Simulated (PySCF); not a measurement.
thiophene (C4H4S), SMILES c1ccsc1. Heavy atoms are numbered as in [cH:1]1[cH:2][cH:3][s:4][cH:5]1. Hydrogens are named by the atom that carries them.

Coordinates come from a PBE0-D3(BJ)/def2-SVP optimisation.

Computed with PySCF with M06-2X/def2-TZVP.

ESP charges are fitted to the potential on shells at 1.4 to 2.0 van der Waals radii. Atomic charges (e), one atom of each kind:

```tsv
atom	meta-Löwdin	Mulliken	Löwdin	IAO	ESP fit
C1 (CH)	-0.15	-0.16	-0.22	-0.18	-0.16
C3 (CH)	-0.27	-0.20	-0.41	-0.33	-0.26
S4	0.30	0.09	0.70	0.36	0.07
H on C1	0.13	0.15	0.14	0.16	0.17
H on C3	0.14	0.17	0.13	0.17	0.22
```

Computed Mayer and Wiberg (Löwdin basis) orders of the bonds:
```csv
bond,Mayer,Wiberg
C1–C2,1.27,1.44
C2–C3,1.62,1.81
C3–S4,1.26,1.57
C1–C5,1.62,1.81
S4–C5,1.26,1.57
```
